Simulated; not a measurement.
Reactions of `BBCCCl`.

Isolated molecules relaxed with PBE0-D4/def2-TZVP; ΔE leaves out vibrations. CCSD(T)/CBS is the MP2 limit (def2-TZVPP, def2-QZVPP) plus CCSD(T) − MP2 in def2-TZVPP, frozen cores. This one scheme is used for every species. DFT in def2-TZVPP. Elements past krypton have def2 core potentials. For Br, Ga, Se, Te outer-core shells are correlated without core-valence functions, which leaves a few kJ/mol of doubt a bond. Scalar relativity is left out up to krypton. One conformer a species, not always the lowest.

| reaction | HF/CBS(def2) (kJ/mol) | ωB97X-V (kJ/mol) | PBE-D4 (kJ/mol) |
| --- | --- | --- | --- |
| `BBCCCl` + `[GaH2][SeH]` → `Cl[CH2][GaH][SeH]` + `BBC` | -13 | -18 | -21 |
| `BBCCCl` + silanol → `O[SiH2]CCl` + `BBC` | -34 | -37 | -39 |
| `BBCCCl` + `OC[SiH2]Br` → `BOC[SiH2]Br` + `BCCCl` | -164 | -150 | -136 |
| `BBCCCl` + `NC[TeH]` → `BNC[TeH]` + `BCCCl` | -164 | -161 | -156 |
| `BBCCCl` + `[CH3][AlH][OH]` → `B[O][AlH][CH3]` + `BCCCl` | -169 | -146 | -131 |
| `BBCCCl` + H–F → `FCCCl` + `BB` | 56 | 75 | 86 |
| `BBCCCl` + `O=C[SeH]` → `B[Se]C=O` + `BCCCl` | -93 | -91 | -86 |
| `BBCCCl` + `C[SiH](F)P` → `BP[SiH](C)F` + `BCCCl` | -45 | -46 | -45 |
| `BBCCCl` + CH₃OH → `COCCCl` + `BB` | 61 | 69 | 77 |
| `BBCCCl` + `N=CO` → `BN=CO` + `BCCCl` | -109 | -108 | -111 |

Problem. Give the CCSD(T)/CBS values in the same order. (An estimate is asked.)

Solution. The program gave: -25, -38, -154, -166, -147, 91, -102, -52, 76, -110 kJ/mol.

Largest T1 diagnostic: 0.016, for `B[Se]C=O`.

Wall-clock times of runs on species here (2 to 12 atoms): PBE-D4/def2-TZVPP single point (24 runs), 0.2 to 3.8 s each; PBE0-D4/def2-TZVP vibrational analysis (18 runs), 1.2 s to 2.9 min each. They ran on 2 to 4 threads of various AMD EPYC, Arm Neoverse and Intel Xeon processors (where recorded). Some hosts were shared, and the program was a development build.
